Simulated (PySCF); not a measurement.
Job file and geometry (Å, from GFN2-xTB) of an NMR shielding run on `C/N=C/[C]([GeH3])=C(\C)CF`, C$_{6}$H$_{12}$FGeN, GIAO PBE0/pcSseg-1 NMR shielding, non-relativistic, gas phase (PySCF 2.14.0, density-fitted response routines); density fitting, a coarse starting grid and PySCF grid level 2 are the driver's defaults:

```
$ OMP_NUM_THREADS=1 python probes_run.py task.json out

{"job": {"kind": "nmr", "xc": "PBE0", "basis": "pcSseg-1"}, "charge": 0, "multiplicity": 1}
C      3.410325     0.051844    -0.382143
N      2.052658    -0.379615    -0.405081
C      1.133774     0.318622     0.109769
C     -0.205391    -0.201730    -0.016055
Ge    -0.129342    -2.029924    -0.743418
C     -1.316363     0.498144     0.239996
C     -1.384057     1.888928     0.796643
C     -2.654215    -0.092639    -0.115099
F     -2.588578    -0.713672    -1.346033
H      4.003907    -0.702704     0.136984
H      3.550007     1.025726     0.106773
H      3.773940     0.103963    -1.409750
H      1.327606     1.284641     0.593736
H      0.963169    -2.794620    -0.078585
H     -1.394523    -2.784003    -0.452871
H      0.081317    -2.007302    -2.213401
H     -0.463683     2.173726     1.296025
H     -1.576334     2.601215    -0.006985
H     -2.203390     1.963593     1.510951
H     -3.429356     0.675816    -0.193732
H     -2.960391    -0.863067     0.602902
```

Q: What does the program print?

A: 
```
coarse grid: 78584 points
cycle   1  E = -2466.3306969612  dE =  4.322e-01  |g| = 9.878e-01  |ddm| = 4.321e+00
cycle   2  E = -2466.2592432874  dE =  7.145e-02  |g| = 1.128e+00  |ddm| = 1.508e+00
cycle   3  E = -2466.4145846024  dE = -1.553e-01  |g| = 2.586e-01  |ddm| = 1.057e+00
cycle   4  E = -2466.4270274965  dE = -1.244e-02  |g| = 1.020e-01  |ddm| = 3.090e-01
cycle   5  E = -2466.4291824553  dE = -2.155e-03  |g| = 2.311e-02  |ddm| = 1.210e-01
cycle   6  E = -2466.4292774650  dE = -9.501e-05  |g| = 5.974e-03  |ddm| = 2.197e-02
cycle   7  E = -2466.4292828273  dE = -5.362e-06  |g| = 1.960e-03  |ddm| = 6.271e-03
final grid: 167352 points
cycle   8  E = -2466.4292837083  dE =  1.813e-06  |g| = 3.389e-03  |ddm| = 5.454e-03
cycle   9  E = -2466.4292767630  dE =  6.945e-06  |g| = 6.267e-03  |ddm| = 8.585e-03
cycle  10  E = -2466.4292865301  dE = -9.767e-06  |g| = 3.254e-04  |ddm| = 5.655e-03
cycle  11  E = -2466.4292865522  dE = -2.212e-08  |g| = 7.136e-05  |ddm| = 2.893e-04
cycle  12  E = -2466.4292865532  dE = -1.037e-09  |g| = 2.176e-05  |ddm| = 9.587e-05
cycle  13  E = -2466.4292865533  dE = -1.114e-10  |g| = 4.649e-06  |ddm| = 2.456e-05
converged SCF energy = -2466.4292865533

GIAO shielding tensors (ppm)
atom      isotropic    diamagn.    paramagn.     s11        s22        s33       span
  0 C      136.781     244.922    -108.140    112.810    119.603    177.931     65.121
  1 N     -121.492     330.760    -452.252   -495.290   -112.867    243.681    738.971
  2 C       21.779     255.800    -234.020    -72.118     31.334    106.122    178.240
  3 C       38.497     262.929    -224.431    -51.902     24.514    142.881    194.783
  4 Ge    1582.641    2754.715   -1172.074   1506.484   1584.088   1657.353    150.869
  5 C       29.827     261.861    -232.034    -83.187     24.957    147.711    230.898
  6 C      167.041     248.328     -81.287    151.733    165.266    184.123     32.389
  7 C       99.817     241.866    -142.049     67.902     85.377    146.172     78.270
  8 F      392.349     477.694     -85.346    343.530    366.305    467.212    123.683
  9 H       27.589      27.715      -0.126     24.194     26.658     31.915      7.721
 10 H       28.458      28.866      -0.408     25.600     27.105     32.669      7.069
 11 H       27.605      27.866      -0.260     24.368     26.538     31.911      7.543
 12 H       23.115      35.156     -12.040     21.558     22.016     25.773      4.214
 13 H       27.714      30.516      -2.802     20.049     24.030     39.063     19.014
 14 H       27.945      30.169      -2.223     20.310     24.993     38.533     18.223
 15 H       27.874      30.071      -2.196     21.868     22.666     39.088     17.220
 16 H       29.045      32.039      -2.995     23.852     29.084     34.198     10.346
 17 H       29.608      29.736      -0.128     25.725     27.313     35.785     10.060
 18 H       30.150      29.107       1.043     25.894     28.686     35.869      9.975
 19 H       26.912      28.707      -1.795     22.335     27.201     31.200      8.866
 20 H       26.329      29.285      -2.956     23.731     25.324     29.932      6.201
```

Relativistic effects, spin–orbit coupling among them, are left out; they matter for Ge and for the light atoms bonded to it.

Size and cost of the density-fitted run: 237 basis functions, 87 s wall time on 1 thread of an Arm Neoverse V1, shared host; peak memory 1 GiB.
